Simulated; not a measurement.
Values are calculated unless marked as measured or tabulated.
Correlation energies from several functionals, in hartree. Species: Tc [Kr] 4d5 5s2; Fr [Rn] 7s1. Code: a radial shooting solver on a logarithmic mesh with Libxc functionals. Model: non-relativistic Kohn-Sham, exchange-only LDA, spin-polarised, spherical densities, point nucleus. Every spin shell is full or empty, so the densities are truly spherical. Functionals are evaluated on that one density, not self-consistently.

PW92: Tc -3.9328; Fr -9.0752
VWN5: Tc -3.9507; Fr -9.1111
PZ: Tc -3.9251; Fr -9.0858
PBE: Tc -2.1413; Fr -5.3646
LYP: Tc -2.0756; Fr -4.7026
AM05: Tc -3.6498; Fr -8.5612
OP (B88): Tc -1.9999; Fr -4.6117
TPSS: Tc -2.1429; Fr -5.3607
revTPSS: Tc -2.1736; Fr -5.4064
r2SCAN: Tc -2.1753; Fr -5.4181

Of two timed runs behind this, the shorter took 0.17 s of wall time and the longer 0.25 s, on one thread (processor not recorded).
